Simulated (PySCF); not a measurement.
# What settings do to a single point of ReO2F2

The sound run of ReO2F2 (doublet) uses PySCF 2.14.0, UKS PBE, Re def2-SVP with ECP60, O def2-SVP, F def2-SVP; non-relativistic Hamiltonian with scalar-relativistic core potentials where named; density fitting; no spin-orbit coupling, grid (50, 194), threshold 1e-8 Eh and 55 cycles, at the relaxed geometry:

```xyz
5

Re    0.0730    0.0730    0.0000
O     1.4734    0.0127    0.9710
O     0.0127    1.4734   -0.9710
F    -1.5326   -0.2880    0.9215
F    -0.2880   -1.5326   -0.9215
```

There Re1 has a Mulliken charge of 1.08 e and the dipole about the centre of mass is 0.20 D. Each run below changes one thing and starts from free metal ions and neutral atoms unless it says otherwise; with 55 cycles, smearing, a level shift and second-order steps follow where DIIS fails, and their cycles count. Energy shifts count from the sound run.

| change | outcome | cycles | energy shift (eV) | largest force component (eV/Å) | charge on Re1 (e) | dipole about the centre of mass (D) |
| --- | --- | --- | --- | --- | --- | --- |
| charge changed by +4, spin kept, limit 85 cycles | not converged | 41 | – | – | – | – |

Problem. One further run converged with energy shift (eV) -0.0247, largest force component (eV/Å) 0.07, charge on Re1 (e) 1.08, dipole about the centre of mass (D) 0.20. Which change was it?
A. threshold 1e-06
B. start from the bare core Hamiltonian, limit 77 cycles
C. grid (40, 110)

Solution. C.

Problem. And the other changes listed?

Solution. 
```json
{"change": "threshold 1e-06", "outcome": "converged", "cycles": "10", "energy shift (eV)": "0.0000", "largest force component (eV/Å)": "0.00", "charge on Re1 (e)": "1.08", "dipole about the centre of mass (D)": "0.20"}
{"change": "start from the bare core Hamiltonian, limit 77 cycles", "outcome": "converged", "cycles": "14", "energy shift (eV)": "0.0000", "largest force component (eV/Å)": "0.01", "charge on Re1 (e)": "1.08", "dipole about the centre of mass (D)": "0.20"}
```

Started from ions, an open shell can land on another state than the sound run's, and that then enters the shifts.

Forces carry noise of the integration grid, about 0.01 to 0.03 eV/Å.

Open shells may have lower solutions than the one found.

Time and hardware: 6 timed runs behind this (inputs of 5 atoms; 1 unconverged or failed) lasted 3.5 to 47 s of wall time each (median 6.5 s), on 2 threads of Intel Xeon at 2.6 GHz (Ice Lake). The hosts were shared with other jobs.
